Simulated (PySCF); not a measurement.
The aim was a calculation of H$_{3}$P, charge +1, doublet, at a GFN2-xTB geometry (a state made from the parent by changing its charge; the spin is typed, not shown lowest) with HF/cc-pVTZ in PySCF.

Input for PySCF:
```python
from pyscf import gto, scf

mol = gto.M(
    atom='''
P 
H  1 1.387118
H  1 1.387118 2 114.050269
H  1 1.387118 2 114.050269 3 -133.461890
''',
    basis='cc-pvtz',
    charge=1,
    verbose=4,
)

mf = scf.UHF(mol)
mf.kernel()
mf.analyze()
```

What the program printed (banner, timings and long lists left out):

```
Traceback (most recent call last):
  File "input.py", line 3, in <module>
  File "site-packages/pyscf/gto/mole.py", line 119, in M
  File "site-packages/pyscf/gto/mole.py", line 2604, in build
  File "site-packages/pyscf/gto/mole.py", line 2392, in nelec
RuntimeError: Electron number 17 and spin 0 are not consistent
Note mol.spin = 2S = Nalpha - Nbeta, not 2S+1
```

**Question.** What went wrong, and how is it mended?

**Answer.** spin was left out for an open shell. The program stops before any SCF cycle: `RuntimeError: Electron number 17 and spin 0 are not consistent`. Mend: spin=1.
```diff
     charge=1,
+    spin=1,
 )
```
The mended run converges to -342.17310 Eh.
